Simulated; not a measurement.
The seaborgium ion Sg3+, 103 electrons, occupied as [Xe] 4f14 5d10 5f14 6s1 6p6 6d4 (not the ground configuration). Method: scalar-relativistic Kohn-Sham, LDA (Slater exchange, Perdew-Wang correlation), spin-polarised, spherical densities, finite nucleus; open shells are filled with parallel spins first (spin-orbit coupling, left out, can overturn this in heavy ions); Fermi nuclear charge, rms radius 5.97 fm (estimated from 0.836 A^(1/3) + 0.57 fm); computed with a radial shooting solver on a logarithmic mesh with Libxc functionals.

Normalised radial functions P(r) = r R(r), r in bohr:

| r | 6s up | 6p up |
|---|---|---|
| 0.0004755 | 0.0779 | 0.0014 |
| 0.0005535 | 0.0851 | 0.0018 |
| 0.0006444 | 0.0928 | 0.0022 |
| 0.0007562 | 0.1013 | 0.0029 |
| 0.0008803 | 0.1097 | 0.0036 |
| 0.001025 | 0.1184 | 0.0046 |
| 0.001193 | 0.1273 | 0.0058 |
| 0.0014 | 0.1367 | 0.0074 |
| 0.00163 | 0.1454 | 0.0093 |
| 0.001898 | 0.1536 | 0.0117 |
| 0.002209 | 0.1609 | 0.0147 |
| 0.002592 | 0.1672 | 0.0187 |
| 0.003018 | 0.1712 | 0.0234 |
| 0.003513 | 0.1727 | 0.0293 |
| 0.00409 | 0.1708 | 0.0364 |
| 0.0048 | 0.1641 | 0.0456 |
| 0.005588 | 0.1525 | 0.0562 |
| 0.006505 | 0.1346 | 0.0688 |
| 0.007573 | 0.1097 | 0.0836 |
| 0.008887 | 0.0753 | 0.1015 |
| 0.01035 | 0.0347 | 0.1205 |
| 0.01204 | -0.0130 | 0.1409 |
| 0.01402 | -0.0661 | 0.1617 |
| 0.01632 | -0.1213 | 0.1813 |
| 0.01915 | -0.1765 | 0.1979 |
| 0.0223 | -0.2194 | 0.2067 |
| 0.02596 | -0.2448 | 0.2045 |
| 0.03022 | -0.2442 | 0.1872 |
| 0.03547 | -0.2074 | 0.1485 |
| 0.04129 | -0.1343 | 0.0900 |
| 0.04806 | -0.0271 | 0.0116 |
| 0.05596 | 0.1015 | -0.0804 |
| 0.06566 | 0.2340 | -0.1776 |
| 0.07644 | 0.3234 | -0.2504 |
| 0.08899 | 0.3423 | -0.2809 |
| 0.1036 | 0.2666 | -0.2493 |
| 0.1216 | 0.0854 | -0.1399 |
| 0.1415 | -0.1449 | 0.0229 |
| 0.1648 | -0.3593 | 0.2040 |
| 0.1918 | -0.4704 | 0.3449 |
| 0.2251 | -0.4017 | 0.3831 |
| 0.2621 | -0.1520 | 0.2771 |
| 0.3051 | 0.2034 | 0.0458 |
| 0.3552 | 0.5270 | -0.2412 |
| 0.4135 | 0.6701 | -0.4768 |
| 0.4852 | 0.5283 | -0.5555 |
| 0.5648 | 0.1378 | -0.4154 |
| 0.6576 | -0.3742 | -0.0937 |
| 0.7655 | -0.8390 | 0.3159 |
| 0.8983 | -1.1315 | 0.7127 |
| 1.046 | -1.1724 | 0.9590 |
| 1.218 | -1.0211 | 1.0356 |
| 1.417 | -0.7658 | 0.9570 |
| 1.663 | -0.4850 | 0.7638 |
| 1.936 | -0.2708 | 0.5426 |
| 2.254 | -0.1294 | 0.3394 |
| 2.624 | -0.0521 | 0.1851 |
| 3.08 | -0.0162 | 0.0828 |
| 3.585 | -0.0042 | 0.0323 |
| 4.174 | -0.0009 | 0.0103 |
| 4.859 | -0.0001 | 0.0026 |
| 5.702 | 0.0000 | 0.0005 |
| 6.638 | 0.0000 | 0.0001 |
| 7.728 | 0.0000 | 0.0000 |

6s up: eigenvalue -123.43 eV, 5 radial nodes at r = 0.0116, 0.0497, 0.129, 0.280, 0.589 bohr, <r> = 1.07 bohr, 90 % of the charge inside 1.52 bohr. 6p up: eigenvalue -72.191 eV, 4 radial nodes at r = 0.0490, 0.139, 0.313, 0.682 bohr, <r> = 1.34 bohr, 90 % of the charge inside 1.92 bohr.

Timing: the run behind this took 0.37 s (wall time) on one thread (processor not recorded).
